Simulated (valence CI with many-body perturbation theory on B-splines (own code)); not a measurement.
**Level structure of Og37+**

Calculated by configuration interaction combined with many-body perturbation theory (CI+MBPT): three valence electrons over a frozen Dirac-Fock core [Xe] 4f14 5d10, a basis of 8 s, 8 p, 9 d, 9 f, 6 g, 3 h, 2 i functions for each j, with the one-electron correlation potential Σ1, the two-electron term Σ2, the three-electron term Σ3, Breit, model QED; selected CI, second order for the rest (own B-spline code, finite nucleus).

No measured spectrum was set against this ion. As an estimate, large intervals hold to a few tenths of a per cent, small ones and those within an open d or f shell to about a per cent. The start configuration was taken from a lighter ion of the sequence.

Levels 1 to 45 of 63, with energies above the lowest level, (5f5/2^3) J=9/2. "Leading %" is the weight of the configuration and term that name the level; weights of strongly mixed levels are sums over their largest components and can fall short. In the jj column 3d3/2^4 stands for four electrons in 3d with j = 3/2. Lifetimes count E1, E2, E3, M1 and M2 decay at the calculated energies, and are blank where another channel may lead or the interval is too uncertain; long ones can be off by a factor of two.

```tsv
No.	Configuration	Term	J	E (eV)	Leading %	Lifetime	Second component	Leading jj
1	5f³	⁴I°	9/2	0.000	58		34 % 5f³ ²H°	5f5/2^3 (98 %)
2	5f³	²D°	3/2	3.749	44		32 % 5f³ ⁴F°	5f5/2^3 (98 %)
3	5f³	⁴G°	5/2	6.324	41	216 ms	37 % 5f³ ²F°	5f5/2^3 (97 %)
4	5f³	⁴I°	11/2	11.888	86	39.0 μs	13 % 5f³ ²H°	5f5/2^2 5f7/2 (99 %)
5	5f³	²G°	9/2	13.910	35	65.3 μs	31 % 5f³ ⁴I°	5f5/2^2 5f7/2 (98 %)
6	5f³	⁴F°	5/2	15.256	64	71.3 μs	21 % 5f³ ²D°	5f5/2^2 5f7/2 (99 %)
7	5f³	⁴S°	3/2	15.345	35	76.7 μs	33 % 5f³ ⁴F°	5f5/2^2 5f7/2 (99 %)
8	5f³	²K°	13/2	15.465	57	3.13 ms	30 % 5f³ ⁴I°	5f5/2^2 5f7/2 (96 %)
9	5f³	²G°	7/2	15.589	52	230 μs	26 % 5f³ ⁴G°	5f5/2^2 5f7/2 (99 %)
10	5f³	⁴G°	7/2	17.258	54	60.4 μs	22 % 5f³ ⁴F°	5f5/2^2 5f7/2 (97 %)
11	5f³	²L°	15/2	17.351	50	38.5 ms	40 % 5f³ ²K°	5f5/2^2 5f7/2 (97 %)
12	5f³	⁴D°	5/2	18.264	39	62.4 μs	31 % 5f³ ²D°	5f5/2^2 5f7/2 (98 %)
13	5f³	⁴D°	1/2	18.361	66	84.5 μs	34 % 5f³ ²P°	5f5/2^2 5f7/2 (100 %)
14	5f³	⁴D°	3/2	18.375	43	176 μs	36 % 5f³ ²D°	5f5/2^2 5f7/2 (97 %)
15	5f³	²I°	11/2	18.710	44	1.17 ms	42 % 5f³ ²H°	5f5/2^2 5f7/2 (98 %)
16	5f³	²H°	9/2	20.163	38	1.69 ms	29 % 5f³ ²G°	5f5/2^2 5f7/2 (92 %)
17	5f³	⁴I°	13/2	25.406	70	24.5 μs	27 % 5f³ ²K°	5f5/2 5f7/2^2 (97 %)
18	5f³	⁴D°	7/2	25.866	42	206 μs	34 % 5f³ ²F°	5f5/2^2 5f7/2 (83 %)
19	5f³	²H°	9/2	27.406	41	29.4 μs	34 % 5f³ ⁴F°	5f5/2 5f7/2^2 (99 %)
20	5f³	⁴I°	15/2	28.080	49	54.3 μs	40 % 5f³ ²L°	5f5/2 5f7/2^2 (92 %)
21	5f³	⁴F°	7/2	28.090	47	33.4 μs	41 % 5f³ ²G°	5f5/2 5f7/2^2 (97 %)
22	5f³	²H°	11/2	28.124	63	50.3 μs	20 % 5f³ ⁴G°	5f5/2 5f7/2^2 (97 %)
23	5f³	⁴S°	3/2	28.524	40	31.5 μs	29 % 5f³ ²D°	5f5/2 5f7/2^2 (98 %)
24	5f³	²D°	5/2	29.817	67	49.5 μs	22 % 5f³ ⁴F°	5f5/2 5f7/2^2 (98 %)
25	5f³	⁴G°	9/2	29.842	48	34.3 μs	31 % 5f³ ²H°	5f5/2 5f7/2^2 (96 %)
26	5f²6s	⁴H	7/2	30.502	82	14.9 μs	17 % 5f²6s ²G	5f5/2^2 6s (99 %)
27	5f³	²P°	1/2	30.738	66	50.9 μs	34 % 5f³ ⁴D°	5f5/2 5f7/2^2 (99 %)
28	5f³	²I°	11/2	30.968	37	61.4 μs	32 % 5f³ ⁴G°	5f5/2 5f7/2^2 (98 %)
29	5f³	²I°	13/2	31.339	84	88.3 μs	15 % 5f³ ²K°	5f5/2 5f7/2^2 (99 %)
30	5f³	²D°	3/2	31.868	46	28.0 μs	40 % 5f³ ⁴D°	5f5/2 5f7/2^2 (98 %)
31	5f²6s	⁴H	9/2	31.887	41	4.08 μs	36 % 5f²6s ²H	5f5/2^2 6s (98 %)
32	5f³	²L°	17/2	31.913	100	96.5 μs		5f5/2 5f7/2^2 (100 %)
33	5f³	²F°	5/2	32.550	48	23.1 μs	29 % 5f³ ⁴D°	5f5/2 5f7/2^2 (99 %)
34	5f²6s	⁴F	3/2	32.985	70	788 ns	27 % 5f²6s ²D	5f5/2^2 6s (97 %)
35	5f³	⁴D°	7/2	33.552	37	45.7 μs	32 % 5f³ ²F°	5f5/2 5f7/2^2 (86 %)
36	5f²6s	⁴F	5/2	33.974	38	478 ns	30 % 5f²6s ²D	5f5/2^2 6s (98 %)
37	5f³	²G°	9/2	35.044	73	73.1 μs	22 % 5f³ ²H°	5f5/2 5f7/2^2 (94 %)
38	5f³	²F°	7/2	36.335	49	51.8 μs	41 % 5f³ ²G°	5f5/2 5f7/2^2 (94 %)
39	5f²6s	⁴P	1/2	39.882	57	3.38 μs	28 % 5f²6s ²S	5f5/2^2 6s (96 %)
40	5f³	²K°	15/2	39.930	49		41 % 5f³ ⁴I°	5f7/2^3 (95 %)
41	5f³	²F°	5/2	40.637	57	38.8 μs	32 % 5f³ ²D°	5f5/2 5f7/2^2 (81 %)
42	5f³	²G°	9/2	41.612	50		26 % 5f³ ⁴F°	5f7/2^3 (96 %)
43	5f³	²H°	11/2	42.960	51	22.9 μs	34 % 5f³ ⁴G°	5f7/2^3 (97 %)
44	5f³	²D°	3/2	43.137	44		38 % 5f³ ²P°	5f7/2^3 (99 %)
45	5f²6s	⁴H	11/2	43.731	84	2.18 μs	16 % 5f²6s ²H	5f5/2 5f7/2 6s (99 %)
```

The ionisation energy to 5f² ³H4 of the next ion comes out as 1183.4 eV. All 63 levels together are meant to be complete up to 61.974 eV.

Run time: the calculation behind this took 2.8 min of wall time on one thread of Intel Xeon Platinum 8488C (Sapphire Rapids). The host was shared with other jobs.
